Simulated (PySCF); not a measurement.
Two species compared at the same levels of theory.

First species: C₄H₅ClF₂O.
Structure used (GFN2-xTB), in Å, numbered top down from 1:
```
atom  x, y, z in Å
F1     1.328    1.296    0.839
C2     1.431    0.219    0.043
F3     2.118    0.629   -1.040
Cl4    2.418   -1.007    0.899
C5     0.084   -0.351   -0.342
C6    -0.997    0.663   -0.754
O7    -1.856    0.227    0.298
C8    -0.874   -0.671    0.813
H9     0.246   -1.162   -1.051
H10   -0.711    1.712   -0.638
H11   -1.439    0.505   -1.740
H12   -1.237   -1.699    0.858
H13   -0.516   -0.360    1.798
```

Second species: C₄H₅ClF₂O.
SMILES: `FC(F)(Cl)[C@@H]1CCO1`

Levels: B3LYP/def2-SVPD for dipole moment, HOMO energy, LUMO energy, HOMO–LUMO gap, static isotropic polarisability and electronic spatial extent ⟨r²⟩ about the centre of nuclear charge; TDDFT B3LYP/def2-SVPD for lowest singlet excitation; TDA B3LYP/def2-SVPD for lowest triplet excitation (Tamm–Dancoff); GFN2-xTB for rotational constant A and rotational constant C. Geometries: GFN2-xTB. All species are isolated and taken at one optimised geometry, non-relativistic unless stated. Electronic properties by PySCF.

Dipoles, sizes and rotational constants follow the conformer. The torsions of the flexible species, by atom-mapped SMILES:
- `[F:1][C:2]([F:3])([Cl:4])[CH:5]1[CH2:6][O:7][CH2:8]1`: F1–C2–C5–C6 44°
- `[F:1][C:2]([F:3])([Cl:4])[C@@H:5]1[CH2:6][CH2:7][O:8]1`: F1–C2–C5–C6 -179°

(1) Which has the higher ⟨r²⟩?

(2) Which has the higher T1 energy?

(3) Which of the two has the higher S1 energy, and by how much?

(4) Which has the higher HOMO–LUMO gap?

(5) Which of the two has the higher HOMO energy, and by how much?

(6) Which of the two has the higher static isotropic polarisability, and by how much?

(7) Which has the higher rotational constant A?

(8) Which of the two has the higher rotational constant C, and by how much?

## Answers

(1) The first: 1081 bohr² against 995 bohr², a difference of 86 bohr².

(2) The second: 6.39 eV against 6.32 eV, a difference of 0.07 eV.

(3) The second: 6.64 eV against 6.39 eV, a difference of 0.25 eV.

(4) The second: 7.62 eV against 7.18 eV, a difference of 0.44 eV.

(5) The first: -7.58 eV against -7.83 eV, a difference of 0.25 eV.

(6) The first: 65.6 au against 64.7 au, a difference of 0.9 au.

(7) The first: 2.961 GHz against 2.556 GHz, a difference of 0.405 GHz.

(8) The second: 1.308 GHz against 1.084 GHz, a difference of 0.224 GHz.

On the first: A dipole of 1.56 D is allowed in C1, and pure rotational transitions are dipole-allowed. No computed singlet falls in the visible range (750 to 380 nm, 1.65 to 3.26 eV); S1 lies 3.13 eV above its blue end.

On the second: S1 lies 0.98 eV below the HOMO–LUMO gap; its leading configuration is HOMO→LUMO, weight 0.96. The polarisability is 9.59 Å³ as a volume (1 au = 0.148185 Å³), or 0.90 au for each of the 72 electrons.

Cost: two timed runs behind this (TDDFT B3LYP/def2-SVPD; inputs of 13 atoms) took 74 s of wall time each, on one thread of Arm Neoverse N1. The hosts were shared with other jobs, which can slow a run.
